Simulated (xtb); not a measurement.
Br2Hg, triplet, at a GFN2-xTB geometry (such geometries of metal compounds can be far from the true shape) (a higher spin typed on purpose: for a closed-shell molecule this is an excited state).

Here is a job for xtb.
```
$ xtb mol.xyz --gfn 1 --uhf 2 --etemp 10000 --json

# file mol.xyz
3

Hg     0.93291155     0.23510093     0.18600654
Br    -1.24373165     1.56232255    -1.63638007
Br    -0.88863761    -2.09969611     1.21122227
```

What does this run give for the partial charges in atom order, total energy (a free energy at this electronic temperature), dipole moment?


- partial charges in atom order = Hg1 0.06, Br2 -0.03, Br3 -0.03
- total energy (a free energy at this electronic temperature) = -8.684184 Ha
- dipole moment = 0.47 D
